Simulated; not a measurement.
The astatine ion At+, 84 electrons, occupied as [Xe] 4f13.5 5d10 6s2 6p4.5 (fractional occupations, a model configuration). Method: Dirac Kohn-Sham, PBEsol, spin-unpolarised, spherical densities, finite nucleus; open shells fill j = l - 1/2 first; Fermi nuclear charge, rms radius 5.5391 fm; computed with a radial shooting solver on a logarithmic mesh with Libxc functionals.

Unscreened Slater integrals over Kohn-Sham orbitals (cm^-1). Large and small components are both included.

| integral | value |
|---|---|
| F0(6p3/2,6p3/2) | 78920 |
| F2(6p3/2,6p3/2) | 42816 |
| F0(6p3/2,6p1/2) | 83411 |
| G2(6p3/2,6p1/2) | 43557 |
| F0(6p3/2,6s1/2) | 88412 |
| G1(6p3/2,6s1/2) | 51871 |
| F0(6p3/2,5d5/2) | 97701 |
| F2(6p3/2,5d5/2) | 29877 |
| G1(6p3/2,5d5/2) | 9720.2 |
| G3(6p3/2,5d5/2) | 8758.1 |
| F0(6p1/2,6p1/2) | 89082 |
| F0(6p1/2,6s1/2) | 95624 |
| G1(6p1/2,6s1/2) | 64172 |
| F0(6p1/2,5d5/2) | 108570 |
| G3(6p1/2,5d5/2) | 13547 |
| F0(6s1/2,6s1/2) | 104290 |
| F0(6s1/2,5d5/2) | 123350 |
| G2(6s1/2,5d5/2) | 24281 |
| F0(5d5/2,5d5/2) | 176880 |
| F2(5d5/2,5d5/2) | 93161 |
| F4(5d5/2,5d5/2) | 62755 |

The calculation behind this took 0.18 s of wall time on one thread (processor not recorded).
